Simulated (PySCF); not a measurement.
Here is a job for PySCF.
```python
from pyscf import gto, scf

mol = gto.M(
    atom='''
C    -1.19900215   -0.83639300    0.12677471
C     0.01387559    0.02593350    0.15918196
C     1.35357790   -0.54836869   -0.14265299
N    -0.15604386    1.41099659    0.03001501
H    -1.00348330   -1.78518800    0.62292084
H    -1.52305459   -1.06507776   -0.90040408
H    -2.03019307   -0.34664268    0.63260756
H     1.47859716   -1.50511862    0.36093446
H     2.14235413    0.12417312    0.19219051
H     1.50113967   -0.72383813   -1.21961119
H     0.58823510    1.88250990   -0.46690228
H    -1.07199613    1.69517515   -0.29166300
''',
    basis='def2-sv(p)',
    spin=1,
    verbose=4,
)

mf = scf.UHF(mol)
mf.kernel()
mf.analyze()
```

Q: Give the total energy at the level HF/def2-SV(P) (PySCF).

A: -172.5140 Eh

Q: What nuclear repulsion energy does HF/def2-SV(P) give?

A: 127.0686 Eh

Q: Predict the HOMO energy from HF/def2-SV(P).

A: -7.13 eV

Q: What number of basis functions does HF/def2-SV(P) give?

A: 72

Q: What <S^2> does HF/def2-SV(P) give?

A: 0.763

Q: Give the dipole moment at the level HF/def2-SV(P).

A: 1.39 D

These values belong to the state on which the SCF converged, which isn't shown to be the lowest.
